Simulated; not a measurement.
Bh4+, configuration [Rn] 5f14 6d3.

All-electron calculation, scalar-relativistic Kohn-Sham, revPBE, spin-polarised, spherical densities, finite nucleus; open shells are filled with parallel spins first (spin-orbit coupling, left out, can overturn this in heavy ions); Fermi nuclear charge, rms radius 5.97 fm (estimated from 0.836 A^(1/3) + 0.57 fm). Program: a radial shooting solver on a logarithmic mesh with Libxc functionals.

Energy parts (hartree):
part                        energy
total                  -41477.3476
kinetic                 52901.7798
electron-nucleus      -108596.4125
Hartree                 14842.0767
exchange-correlation     -624.7916

Orbitals (lengths in bohr, moments of r in powers of bohr; <r^-3> diverges for s and p1/2; r(max) is where P^2 peaks):
orbital,occ.,eigenvalue (hartree),<r^-3>,r(max),<r^2>
1s down,1,-6244.056,-,0.005939,0.0001649
1s up,1,-6244.056,-,0.005939,0.0001649
2s up,1,-1244.331,-,0.03747,0.002412
2s down,1,-1244.328,-,0.03747,0.002412
2p up,3,-964.7580,93240,0.03389,0.002397
2p down,3,-964.7549,93240,0.03389,0.002397
3s up,1,-330.0907,-,0.1077,0.01559
3s down,1,-330.0898,-,0.1077,0.01559
3p up,3,-254.9333,24050,0.1147,0.01808
3p down,3,-254.9323,24050,0.1147,0.01808
3d up,5,-204.7055,2257,0.09467,0.01533
3d down,5,-204.7033,2257,0.09467,0.01533
4s up,1,-92.70231,-,0.2386,0.06995
4s down,1,-92.69971,-,0.2386,0.06995
4p up,3,-68.32715,6832,0.2632,0.08629
4p down,3,-68.32486,6832,0.2632,0.08628
4d up,5,-49.18694,600.6,0.2657,0.09305
4d down,5,-49.18414,600.6,0.2657,0.09305
4f up,7,-30.73708,140.4,0.2251,0.08545
4f down,7,-30.73444,140.4,0.2251,0.08545
5s up,1,-23.87966,-,0.4790,0.2757
5s down,1,-23.87310,-,0.4790,0.2757
5p up,3,-15.89427,1871,0.5430,0.3640
5p down,3,-15.88890,1871,0.5431,0.3641
5d up,5,-9.09897,142.0,0.6001,0.4775
5d down,5,-9.09402,142.0,0.6002,0.4770
6s up,1,-5.12882,-,0.9756,1.233
6s down,1,-5.09635,-,0.9732,1.218
6p up,3,-3.14526,328.2,1.187,1.926
6p down,3,-3.07914,338.3,1.179,1.895
5f up,7,-2.87373,21.54,0.6857,0.8090
5f down,7,-2.85857,21.74,0.6853,0.7961
6d up,3,-1.58691,15.23,1.568,3.705
7s up,0,-1.53333,-,2.175,6.135
6d down,0,-1.49554,15.42,1.554,3.750
7s down,0,-1.45569,-,2.205,6.280
7p up,0,-1.08504,62.22,2.786,9.910
7d up,0,-0.69421,3.528,3.894,18.28
6f up,0,-0.66436,0.8289,2.991,13.00

The highest occupied level is 6d up at -43.182 eV. Spin moment in Bohr magnetons: 3. For comparison, the ionisation energy in NIST's Atomic Spectra Database is 49.0 eV (semi-empirical). In exact Kohn-Sham theory the highest level is minus the ionisation energy, but local and semilocal functionals leave it too shallow, through self-interaction and a potential that decays too fast; potentials with the right tail come closer. The electron density at the nucleus is 2.569e+07 e/bohr^3 (large components only). Summed over all electrons, <r^2> = 46.87 bohr^2, which gives a Langevin (diamagnetic) susceptibility term of -37.1 x 10^-6 cm^3/mol. The density falls to 0.001 e/bohr^3 at r = 3.39 bohr. The spin density at the nucleus is -120.6 e/bohr^3 (1s -0.3, 2s -6.5, 3s 2.3, 4s 3.9, 5s 1.5, 6s -121.5).

Timing: the calculation behind this took 0.34 s (wall time) on one thread (processor not recorded).
